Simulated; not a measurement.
Gas-phase electronic energies from the program, PBE0-D4/def2-TZVP geometries. CBS: MP2 limit from def2 TZ/QZ plus the TZ coupled-cluster correction, frozen cores. This one scheme is used for every species. DFT in def2-TZVPP. B3LYP here is the variant with VWN-RPA as its local correlation; programs differ in this. HSE06 is defined as in plane-wave codes. One conformer a species, not always the lowest.

`FC[SiH](F)[AlH2]` + `BO` → `OB[SiH](F)[AlH2]` + `CF`  (formal exchange of groups at the Si–C bond)

```json
{"level": "PBE-D4", "ΔE (kJ/mol)": "-7.3", "difference from CCSD(T)/CBS": "-7.2"}
{"level": "revPBE-D4", "ΔE (kJ/mol)": "-6.3", "difference from CCSD(T)/CBS": "-6.2"}
{"level": "BLYP-D4", "ΔE (kJ/mol)": "-1.0", "difference from CCSD(T)/CBS": "-0.9"}
{"level": "r2SCAN-D4", "ΔE (kJ/mol)": "-3.0", "difference from CCSD(T)/CBS": "-2.9"}
{"level": "B97M-V", "ΔE (kJ/mol)": "-8.5", "difference from CCSD(T)/CBS": "-8.4"}
{"level": "B3LYP-D4", "ΔE (kJ/mol)": "-0.7", "difference from CCSD(T)/CBS": "-0.6"}
{"level": "r2SCANh-D4", "ΔE (kJ/mol)": "-2.7", "difference from CCSD(T)/CBS": "-2.6"}
{"level": "r2SCAN0-D4", "ΔE (kJ/mol)": "-2.5", "difference from CCSD(T)/CBS": "-2.4"}
{"level": "HSE06-D4", "ΔE (kJ/mol)": "-6.3", "difference from CCSD(T)/CBS": "-6.2"}
{"level": "BHLYP-D4", "ΔE (kJ/mol)": "0.7", "difference from CCSD(T)/CBS": "0.8"}
{"level": "ωB97X-V", "ΔE (kJ/mol)": "0.5", "difference from CCSD(T)/CBS": "0.6"}
{"level": "ωB97M-V", "ΔE (kJ/mol)": "4.7", "difference from CCSD(T)/CBS": "4.8"}
{"level": "B2PLYP", "ΔE (kJ/mol)": "1.1", "difference from CCSD(T)/CBS": "1.2"}
{"level": "PBE", "ΔE (kJ/mol)": "-7.4", "difference from CCSD(T)/CBS": "-7.3"}
{"level": "revPBE", "ΔE (kJ/mol)": "-8.3", "difference from CCSD(T)/CBS": "-8.2"}
{"level": "BLYP", "ΔE (kJ/mol)": "-1.6", "difference from CCSD(T)/CBS": "-1.5"}
{"level": "r2SCAN", "ΔE (kJ/mol)": "-2.9", "difference from CCSD(T)/CBS": "-2.8"}
{"level": "PBE0", "ΔE (kJ/mol)": "-6.2", "difference from CCSD(T)/CBS": "-6.1"}
{"level": "B3LYP", "ΔE (kJ/mol)": "-0.9", "difference from CCSD(T)/CBS": "-0.8"}
{"level": "r2SCANh", "ΔE (kJ/mol)": "-2.7", "difference from CCSD(T)/CBS": "-2.6"}
{"level": "r2SCAN0", "ΔE (kJ/mol)": "-2.4", "difference from CCSD(T)/CBS": "-2.3"}
{"level": "HSE06", "ΔE (kJ/mol)": "-6.3", "difference from CCSD(T)/CBS": "-6.2"}
{"level": "BHLYP", "ΔE (kJ/mol)": "1.1", "difference from CCSD(T)/CBS": "1.2"}
{"level": "CAM-B3LYP", "ΔE (kJ/mol)": "2.4", "difference from CCSD(T)/CBS": "2.5"}
{"level": "LC-ωPBE", "ΔE (kJ/mol)": "-1.7", "difference from CCSD(T)/CBS": "-1.6"}
{"level": "RPA@PBE/def2-TZVPP", "ΔE (kJ/mol)": "0.2", "difference from CCSD(T)/CBS": "0.3"}
{"level": "HF/def2-SVP", "ΔE (kJ/mol)": "-4.4", "difference from CCSD(T)/CBS": "-4.3"}
{"level": "MP2/def2-SVP", "ΔE (kJ/mol)": "-3.4", "difference from CCSD(T)/CBS": "-3.3"}
{"level": "CCSD/def2-SVP", "ΔE (kJ/mol)": "-7.5", "difference from CCSD(T)/CBS": "-7.4"}
{"level": "CCSD(T)/def2-SVP", "ΔE (kJ/mol)": "-7.8", "difference from CCSD(T)/CBS": "-7.7"}
{"level": "HF/def2-TZVPP", "ΔE (kJ/mol)": "2.6", "difference from CCSD(T)/CBS": "2.7"}
{"level": "MP2/def2-TZVPP", "ΔE (kJ/mol)": "3.3", "difference from CCSD(T)/CBS": "3.4"}
{"level": "SCS-MP2/def2-TZVPP", "ΔE (kJ/mol)": "3.6", "difference from CCSD(T)/CBS": "3.7"}
{"level": "CCSD/def2-TZVPP", "ΔE (kJ/mol)": "-0.4", "difference from CCSD(T)/CBS": "-0.3"}
{"level": "CCSD(T)/def2-TZVPP", "ΔE (kJ/mol)": "-0.8", "difference from CCSD(T)/CBS": "-0.7"}
{"level": "HF/def2-QZVPP", "ΔE (kJ/mol)": "3.1", "difference from CCSD(T)/CBS": "3.2"}
{"level": "MP2/def2-QZVPP", "ΔE (kJ/mol)": "3.9", "difference from CCSD(T)/CBS": "4.0"}
{"level": "SCS-MP2/def2-QZVPP", "ΔE (kJ/mol)": "4.1", "difference from CCSD(T)/CBS": "4.2"}
{"level": "HF/CBS(def2)", "ΔE (kJ/mol)": "3.2", "difference from CCSD(T)/CBS": "3.3"}
{"level": "CCSD/CBS(def2)", "ΔE (kJ/mol)": "0.3", "difference from CCSD(T)/CBS": "0.4"}
{"level": "CCSD(T)/CBS", "ΔE (kJ/mol)": "-0.1", "difference from CCSD(T)/CBS": "0"}
```

Largest T1 diagnostic among the species: 0.014.

Leaving LDA and LC-ωPBE aside and taking each functional with its dispersion term where it has one, the values spread over 13.2 kJ/mol, from B97M-V to ωB97M-V. At CCSD(T), def2-SVP lies −7.7 kJ/mol from the extrapolated value and def2-TZVPP −0.7 kJ/mol.

CCSD(T)/CBS has its own doubt, a few kJ/mol and more with outer-core shells, so smaller differences from it don't rank the levels.

Wall times of runs on species here (5 to 10 atoms): HSE06-D4/def2-TZVPP single point (2 runs), 0.65 to 0.86 s each on 2 threads; CCSD(T)/def2-SVP single point (4 runs), 0.25 to 6.5 s each on 2 to 4 threads; r2SCAN0-D4/def2-TZVPP single point (4 runs), 1.2 to 5.5 s each on 2 to 4 threads; r2SCAN-D4/def2-TZVPP single point (4 runs), 1.4 to 4.7 s each on 2 to 4 threads; PBE0-D4/def2-TZVP relaxation (4 runs), 3.9 to 60 s each on 2 to 4 threads; CCSD(T)/def2-TZVPP single point (4 runs), 1.5 s to 2.1 min each on 2 to 4 threads. They ran on Arm Neoverse V2 or virtual AMD Turin (where recorded). Some hosts were shared with other jobs. The program was a development build.
